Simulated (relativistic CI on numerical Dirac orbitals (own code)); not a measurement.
**Ts: q coefficients and field-shift factors**

Computed by Dirac-Coulomb-Breit CI, separate exchange-only KLI orbitals for each configuration, valence Slater integrals scaled by 0.85, P86 correlation energy added to each configuration, derivatives by finite differences, QED left out (own radial code, finite nucleus).

Configuration list (outside the closed core [Rn] 5f14 6d10 7s2): 7p⁵, 7p⁴7d, 7p⁴8s, 7p⁴8p, 7p⁴8d, 7p⁴6f, 7p³7d², 7p⁴7f. Levels of other configurations are missing.

With x = (α/α₀)² − 1 an excitation energy changes as ω = ω₀ + qx; K = 2q/ω₀ is the relative enhancement. Terms are leading LS components, so labels can repeat. The field-shift factor is F = δν/δ⟨r²⟩ for the transition from the lowest level.

Lowest level 7p⁵ ²P°3/2.

| Level | ω₀ (cm⁻¹) | q (cm⁻¹) | K | F (GHz/fm²) |
| --- | --- | --- | --- | --- |
| 7p⁴8s ⁴P5/2 | 26310.6 | -47680 | -3.62 | 455 |
| 7p⁴8s ²P3/2 | 30439.0 | -38370 | -2.52 | 354 |
| 7p⁴8s ²S1/2 | 37636.4 | -42670 | -2.27 | 408 |
| 7p⁴8p ⁴P°3/2 | 40322.1 | -31030 | -1.54 | 216 |
| 7p⁴8p ²D°5/2 | 40733.5 | -30080 | -1.48 | 213 |
| 7p⁴8p ²P°1/2 | 43355.9 | -24890 | -1.15 | 191 |
| 7p⁴8p ²D°5/2 | 43433.2 | -24770 | -1.14 | 190 |
| 7p⁴8p ⁴D°7/2 | 43460.4 | -24870 | -1.14 | 191 |
| 7p⁴8p ²P°3/2 | 45022.5 | -24110 | -1.07 | 186 |
| 7p⁴7d ⁴D7/2 | 45295.5 | -23680 | -1.05 | 198 |
| 7p⁴7d ⁴F9/2 | 45530.7 | -24180 | -1.06 | 199 |
| 7p⁴7d ²P1/2 | 45642.1 | -23790 | -1.04 | 198 |
| 7p⁴7d ⁴D5/2 | 45786.9 | -23060 | -1.01 | 194 |

Correlation outside the listed configurations is missing or only estimated: errors of thousands of cm⁻¹ between configurations and terms are usual at this charge. Rates and lifetimes follow the computed energies and can be off by large factors. The fine structure of a lone outer electron comes out too small, for d and f at times inverted, and misplaced configurations move strength between like terms.
